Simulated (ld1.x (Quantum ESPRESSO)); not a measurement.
# I (Z = 53) ultrasoft: all-electron and pseudo phase curves

I, ultrasoft, made with ld1.x (Quantum ESPRESSO) 7.5 (PBE, non-relativistic). Core [Kr] 4d10, reference 5s2 5p3.5 (charge +1.5). Waves: 5s (bound): rcut 1.84, rcutus 2.08 bohr; 5s channel at 2.5 Ry: rcut 1.84, rcutus 2.08 bohr; 5p (bound): rcut 1.52, rcutus 2.02 bohr; 5p channel at -0.7 Ry: rcut 1.52, rcutus 2.02 bohr. Local part: all-electron potential smoothed inside 1.80 bohr (lloc = -2). Core correction: Bessel-smoothed model core inside 0.80 bohr. Augmentation charge: built from norm-conserving waves at rcut, not smoothed further.

The phase is arctan(r·u′/u) with u = r·R(r), unwrapped; energies in Ry, scanned from -4 to 5 Ry. A pole is an energy at which the radial function vanishes at the test radius. The pseudo phase is shifted by a multiple of π to meet the all-electron one at the reference energy, and phase errors are pseudo minus all-electron; the curves can meet again beyond the range given. Levels narrower than the energy grid can be missing from the lists of poles.

```
channel  radius (bohr)  reference energy (Ry)  poles, all-electron  poles, pseudo  unbroken range about the reference energy with phases within 0.05 rad  phase error 1 Ry above the reference energy (rad)
      s           2.25                  -2.16                -0.17    -1.31, 1.33                                                           -2.6 to -1.6                                             -0.436
      p           2.25                  -1.45                 1.22           1.21                                                              below 4.5                                             -0.000
```

A Bessel basis up to 400 Ry misses an occupied level by 0.59 Ry, so cutoffs and ghosts were not judged.

Phases in the p channel:

```
E (Ry)  all-electron  pseudo
 -4.00         1.225   1.225
 -3.52         1.167   1.166
 -3.04         1.073   1.073
 -2.56         0.902   0.902
 -2.08         0.525   0.525
 -1.60        -0.266  -0.266
 -1.12        -0.947  -0.947
 -0.64        -1.246  -1.246
 -0.16        -1.390  -1.390
  0.32        -1.475  -1.475
  0.80        -1.533  -1.533
  1.28        -1.576  -1.577
  1.76        -1.612  -1.613
  2.24        -1.645  -1.647
  2.72        -1.676  -1.680
  3.20        -1.709  -1.716
  3.68        -1.746  -1.761
  4.16        -1.792  -1.822
  4.64        -1.852  -1.921
```

Run time: the run behind this took 1.3 s (wall time) on one thread (processor not recorded).
